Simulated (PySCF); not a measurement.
## ¹⁵N chemical shifts

No relativistic terms, isolated molecule, one conformer, averaged over atoms made equivalent by symmetry, fast rotation or ring inversion. Shielding tensors at PBE0/pcSseg-1 (GIAO); structure optimised with GFN2-xTB; PySCF 2.14.0 with density-fitted response routines.

Shieldings were converted by a linear fit to measured shifts: ¹⁵N: δ = -148.07 − 0.921σ (rms 6.3 ppm, 71 shifts vs CH3NO2, solution or neat liquid). Occasional misses reach two or three times the rms, and more in compound classes unlike the fitted ones.

Problem. Give the ¹⁵N shifts of `O=Cc1cn(C2CC2)nn1`.

Solution. 
| compound | environment | δ (ppm) |
| --- | --- | --- |
| [O:1]=[CH:2][c:3]1[cH:4][n:5]([CH:6]2[CH2:7][CH2:8]2)[n:9][n:10]1 | N10: pyridine-type nitrogen of an azole | -27.2 |
| [O:1]=[CH:2][c:3]1[cH:4][n:5]([CH:6]2[CH2:7][CH2:8]2)[n:9][n:10]1 | N9: pyridine-type nitrogen of an azole | -37.1 |
| [O:1]=[CH:2][c:3]1[cH:4][n:5]([CH:6]2[CH2:7][CH2:8]2)[n:9][n:10]1 | N5: pyrrole-type ring nitrogen | -138.3 |

Problem. Order these by ¹⁵N shift, lowest first.
A. CN(C)/C(=C/F)CF
B. CN=C(OC(F)(F)F)OC(F)(F)F
C. CC(C)(C)c1ccccn1

Solution. A (-338.1 ppm, enamine nitrogen), B (-189.0 ppm, imine nitrogen), C (-72.7 ppm, pyridine-type ring nitrogen).

Cost: 4 timed runs behind this (PBE0/pcSseg-1 NMR shielding; inputs of 16 to 23 atoms) needed 40 to 86 s of wall time each, on one thread of Arm Neoverse N1 or Arm Neoverse V1 (where recorded). Some hosts were shared, so the times are rough.
